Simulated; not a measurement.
All-electron atom: neutral scandium in [Ar] 3d1 4s2. Method: non-relativistic Kohn-Sham, HCTH/407, spin-polarised, spherical densities, point nucleus; open shells are filled with parallel spins first; computed with a radial shooting solver on a logarithmic mesh with Libxc functionals.

X-ray form factor f0, the Fourier transform of the density (f0(0) = 21):

sin(theta)/lambda (1/angstrom)  f0 (electrons)
0.05                                    20.153
0.1                                     18.391
0.15                                    16.663
0.2                                     15.137
0.25                                    13.740
0.3                                     12.442
0.4                                     10.243
0.5                                      8.688
0.6                                      7.669
0.8                                      6.434
1                                        5.475
1.25                                     4.322
1.5                                      3.329
2                                        2.075

Timing: the calculation behind this took 0.18 s on one thread (processor not recorded).
